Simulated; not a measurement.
Rf V, configuration [Rn] 5f14.

Method: non-relativistic Kohn-Sham, LDA (Slater exchange, Perdew-Wang correlation), spin-polarised, spherical densities, point nucleus; relativity is left out, which matters for an element this heavy; computed with a radial shooting solver on a logarithmic mesh with Libxc functionals.

Energy parts (eV):
| part | energy |
|---|---|
| total | -934095.13 |
| kinetic | 933870.62 |
| electron-nucleus | -2213260.66 |
| Hartree | 359455.42 |
| exchange-correlation | -14160.51 |

Orbitals (lengths in bohr, moments of r in powers of bohr):
orbital,occ.,eigenvalue (eV),<r^2>,<1/r>
1s,2,-129554.6,0.0002821,103.4
2s,2,-23065.29,0.004291,24.65
2p,6,-22414.37,0.003139,24.71
3s,2,-6074.024,0.02537,9.813
3p,6,-5745.562,0.02300,9.788
3d,10,-5129.697,0.01719,9.756
4s,2,-1655.570,0.1093,4.553
4p,6,-1497.149,0.1083,4.486
4d,10,-1199.361,0.1042,4.355
4f,14,-781.1091,0.09137,4.161
5s,2,-397.1004,0.4334,2.197
5p,6,-330.8462,0.4629,2.111
5d,10,-212.0311,0.5445,1.917
6s,2,-85.9989,2.125,0.9332
5f,14,-67.5481,0.9095,1.490
6p,6,-66.7006,2.589,0.8399

The highest occupied level is 6p at -66.701 eV. The electron density at the nucleus is 8.143e+05 e/bohr^3. Summed over all electrons, <r^2> = 45.18 bohr^2, which gives a Langevin (diamagnetic) susceptibility term of -35.8 x 10^-6 cm^3/mol. Virial ratio -V/T = 2.00024.

Time and hardware: the calculation behind this took 0.51 s of wall time on one thread (processor not recorded).
